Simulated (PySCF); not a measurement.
Sb2, charge -1, doublet, geometry from GFN2-xTB (a state made from the parent by changing its charge; the spin is typed, not shown lowest) (core potentials on Sb) (in this run its highest filled SCF level lies above zero, so its values depend strongly on the basis, on diffuse functions most of all); B3LYP/def2-SVP (PySCF).

This input is right and runs as meant.

The PySCF input:
```python
from pyscf import gto, scf, dft

mol = gto.M(
    atom='''
Sb   -0.000000   -0.000000   -1.260456
Sb    0.000000    0.000000    1.260456
''',
    basis='def2-svp',
    ecp={'Sb': 'def2-svp'},
    charge=-1,
    spin=1,
    verbose=4,
)

mf = dft.UKS(mol)
mf.xc = 'b3lyp'
mf.kernel()
mf.analyze()
```

It converges to -480.71486 Eh.

Edit:
```diff
     atom='''
-Sb   -0.000000   -0.000000   -1.260456
-Sb    0.000000    0.000000    1.260456
+Sb   -0.00000000   -0.00000000   -2.38191624
+Sb    0.00000000    0.00000000    2.38191624
 ''',
```

Task: What does the program do after this edit?

Result: Coordinates in bohr were typed where the program reads ångström. The run ends without an error, but with the wrong result: -480.59254 Eh against -480.71486 Eh for the correct input (76.8 kcal/mol). Signs: nuclear repulsion 58.76 Eh in place of 111.05 Eh; <S^2> 1.76 in place of 0.75.

Edit:
```diff
 mf = dft.UKS(mol)
-mf.xc = 'b3lyp'
+mf0 = mf
+mf = mf0.density_fit(auxbasis='def2-universal-jkfit')
+mf0.xc = 'b3lyp'
 mf.kernel()
```

Task: Predict the outcome of the edited job.

Result: xc was set on the first object after density_fit() had made a second one. The second object, which is the one run, keeps the default functional (LDA,VWN) in place of B3LYP. For this anion that LDA run doesn't converge in 50 cycles: `SCF not converged.`.

Edit:
```diff
-mf = dft.UKS(mol)
+mf = dft.RKS(mol)
 mf.xc = 'b3lyp'
```

Task: Predict the outcome of the edited job.

Result: A restricted method was typed for an open shell. The run ends without an error, but with the result of another method (restricted open-shell): -480.71433 Eh against -480.71486 Eh for the correct input (0.329 kcal/mol).

Edit:
```diff
     charge=-1,
-    spin=1,
 )
```

Task: What happens when this is run?

Result: spin was left out for an open shell. The program stops before any SCF cycle: `RuntimeError: Electron number 47 and spin 0 are not consistent`.
